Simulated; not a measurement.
Values are calculated unless marked as measured or tabulated.
Task: Coulomb parameter of the 5f shell of the berkelium ion Bk2+ in the model configuration [Rn] 5f7.5 7p1.5, as a second difference U = [E(n + 0.5) + E(n - 0.5) - 2 E(n)] / (0.5)^2 with all orbitals relaxed. "Bare": the charge of the atom changes with n. "Screened": the 7p shell takes up the change at fixed total charge, which measures U(5f,5f) + U(7p,7p) - 2 U(5f,7p). Code: a radial shooting solver on a logarithmic mesh with Libxc functionals. Model: Dirac Kohn-Sham, PBEsol, spin-unpolarised, spherical densities, point nucleus; open shells are shared between the two j in proportion to 2j + 1. Estimate both.

Result: U(bare) = 14.273 eV, U(screened by 7p) = 5.713 eV.

Timing: 5 timed runs behind this needed 0.24 to 0.26 s of wall time each (median 0.25 s), on one thread (processor not recorded).
